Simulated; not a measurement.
The numbers below are computed, except where a source is named.
Species: Pd II. Configuration: [Kr] 4d9. Level of theory: scalar-relativistic Kohn-Sham, exchange-only B88, spin-polarised, spherical densities, finite nucleus; open shells are filled with parallel spins first (spin-orbit coupling, left out, can overturn this in heavy ions); Fermi nuclear charge, rms radius 4.5318 fm (a radial shooting solver on a logarithmic mesh with Libxc functionals).

Unscreened Slater integrals over Kohn-Sham orbitals (eV). They are taken over the spin-up orbitals. Empty in this configuration: 5s.

integral     value
F0(4d,4d)   16.969
F2(4d,4d)   8.2627
F4(4d,4d)   5.3377
F0(4d,4p)   19.559
F2(4d,4p)   9.3824
G1(4d,4p)   11.696
G3(4d,4p)   7.0985
F0(4d,4s)   20.180
G2(4d,4s)   8.4605
F0(4d,5s)   10.274
G2(4d,5s)   1.8749
F0(4p,4p)   23.560
F2(4p,4p)   12.325
F0(4p,4s)   24.634
G1(4p,4s)   16.682
F0(4p,5s)   10.706
G1(4p,5s)  0.61908
F0(4s,4s)   25.882
F0(4s,5s)   10.791
G0(4s,5s)  0.39910
F0(5s,5s)   8.4233

Derived for the open shells (J is the average intra-shell exchange parameter used in DFT+U). 4d: Racah B = F2/49 - 5 F4/441 = 0.1081 eV, C = 35 F4/441 = 0.4236 eV, C/B = 3.92, F4/F2 = 0.646, J = (F2 + F4)/14 = 0.9715 eV.

Cost: the calculation behind this took 0.23 s on one thread (processor not recorded).
